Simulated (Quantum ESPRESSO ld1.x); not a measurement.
Results of a calculation; reference values are marked as such.
One sound ld1.x (Quantum ESPRESSO 7.5) input for neutral francium gives E = -24246.135 hartree in 26 iterations:

```
 &input
    zed=87.0,
    iswitch=1,
    rel=1,
    lsd=1,
    dft='SLA-VWN',
    config='[Rn] 7s1',
    prefix='ld1',
    max_out_wfc=37,
    file_charge='ld1.rho',
 /
```

Changed or added lines, one case at a time, and what came of them:

- rmax=4.0: not converged. The mesh cuts the orbital tails; the cycle ends with warnings and the numbers are not to be used.
- noscf=.true.: refused. The program stops in ld1_readin with "hydrogenic levels available only with lsd=0": noscf gives hydrogenic levels and needs lsd = 0.
- tr2=1e-25: usable despite the warning. The threshold lies below the rounding noise, so the cycle runs to its limit and warns, but the energy differs from the sound run by less than 1e-5 hartree.
- dft='SCAN': refused. The program stops in set_dft_from_name with "libxc needed for this functional": this build has no Libxc.
- xmin=0.0: ignored. A value of zero is read as not set, so the default xmin is used, as the mesh line shows.
- isic=1 latt=1: refused. The program stops in ld1_readin with "isic and latter correction not allowed": the two corrections exclude each other.
- dft='PBE': silently wrong. The run ends normally, but in this build (ld1.x 7.5) Etot and Exc of a spin-polarised run lack the gradient corrections of exchange and correlation and come out near their LSDA values (nitrogen, PBE: -54.132 hartree against -54.536 from two other codes). The eigenvalues and orbitals are those of the GGA; the energies must not be used.
